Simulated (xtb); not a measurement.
F$_{6}$Nb (SMILES [F][Nb-]([F])([F])([F])([F])[F]), charge -1, singlet, at a GFN2-xTB geometry (such geometries of metal compounds can be far from the true shape).

The xtb input:
```
$ xtb mol.xyz --gfn 2 --chrg -1 --gbsa thf --json

# file mol.xyz
7

Nb     0.00000000     0.00000000    -0.00000000
F      1.11527446    -0.47737769    -1.40718583
F     -1.11527446     0.47737769     1.40718583
F     -1.17152260     0.79987238    -1.19984896
F     -0.91410953    -1.60754884    -0.17913416
F      0.91410953     1.60754884     0.17913416
F      1.17152260    -0.79987238     1.19984896
```

Problem. Predict the total energy from GFN2-xTB with GBSA(thf) (xtb 6.7.1).

Solution. -842.5483 eV

Problem. What HOMO-LUMO gap does GFN2-xTB with GBSA(thf) give?

Solution. 4.71 eV

Problem. Predict the partial charges in atom order from GFN2-xTB with GBSA(thf).

Solution. Nb1 0.74, F2 -0.29, F3 -0.29, F4 -0.29, F5 -0.29, F6 -0.29, F7 -0.29
